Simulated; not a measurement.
Values are calculated unless marked as measured or tabulated.
All-electron atom: Ca III in [Ar]. Code: a radial shooting solver on a logarithmic mesh with Libxc functionals. Model: non-relativistic Kohn-Sham, PBE, spin-unpolarised, spherical densities, point nucleus.

X-ray form factor f0, the Fourier transform of the density (f0(0) = 18):

sin(theta)/lambda (1/angstrom)  f0 (electrons)
0.05                                    17.721
0.1                                     16.933
0.15                                    15.772
0.2                                     14.411
0.25                                    13.016
0.3                                     11.712
0.4                                      9.624
0.5                                      8.249
0.6                                      7.368
0.8                                      6.201
1                                        5.178
1.25                                     3.976
1.5                                      3.014
2                                        1.897

Run time: the run behind this needed 0.06 s (wall time) on one thread (processor not recorded).
